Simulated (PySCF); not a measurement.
A GIAO shielding run with PySCF 2.14 (density fitting, non-relativistic, gas phase) on Ga(NCO)3 (SMILES O=C=[N][Ga]([N]=C=O)[N]=C=O):

```
$ OMP_NUM_THREADS=1 python probes_run.py task.json out

{"job": {"kind": "nmr", "xc": "PBE", "basis": {"default": "pcSseg-1", "Ga": "pcSseg-2"}, "pop": false}, "charge": 0, "multiplicity": 1}
Ga    -0.025616    -0.014589    -0.023952
N      1.764128     0.006125    -0.046837
C      2.963249    -0.021896    -0.050978
O      4.129129    -0.043773    -0.055814
N     -0.929844     1.529746    -0.038314
C     -1.425931     2.621828    -0.019347
O     -1.918005     3.678889    -0.003882
N     -0.906304    -1.572026     0.000992
C     -1.482879    -2.620502     0.083750
O     -2.043277    -3.640543     0.158803
```

Hardware: 1 thread of an Arm Neoverse V2, shared host.

(1) How large is the calculation?

(2) How long does it take, and how much memory does it need?

(3) And these other runs on the same molecule and hardware: GIAO shielding at B3LYP/pcSseg-1 (pcSseg-2 on Ga); GIAO shielding at PBE0/pcSseg-1 (pcSseg-2 on Ga)?

## Answers

(1) 94 electrons, 216 basis functions and 1080 auxiliary functions.

(2) 34 s of wall time, with 15 SCF cycles; peak memory 0.99 GiB. Times on a shared host scatter by some tens of per cent.

(3) B3LYP/pcSseg-1 (pcSseg-2 on Ga): 216 functions, 28 s; PBE0/pcSseg-1 (pcSseg-2 on Ga): 216 functions, 37 s.
